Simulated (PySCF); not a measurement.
Isomers of CH3B3. All species are isolated molecules in the gas phase. One relaxed conformer stands for each flexible species; it need not be the lowest. Strings in code marks are SMILES.

The vertical ionisation energy (Delta-SCF) from two functionals at the same geometries (PBE0-D3(BJ)/def2-TZVP), both in PySCF: PBE-D3(BJ)/def2-TZVP and ωB97X-D3(BJ)/def2-TZVP. Delta-SCF ions had no search for a lower state. 

```tsv
species	PBE-D3(BJ)/def2-TZVP (eV)
`B=C=BB`	9.62
`B1B2CB12`	8.95
`BC1=BB1`	9.96
`CB1B=B1`	9.34
```

Q: What does ωB97X-D3(BJ)/def2-TZVP give for each?

A: 
- `B=C=BB`: 9.44
- `B1B2CB12`: 8.93
- `BC1=BB1`: 10.31
- `CB1B=B1`: 9.35
Over these rows, drawn at random from the members with no instability flagged (it was tested for open shells, ions and some series alone), PBE minus ωB97X-D3(BJ): mean -0.04 eV, from -0.35 eV to +0.18 eV.
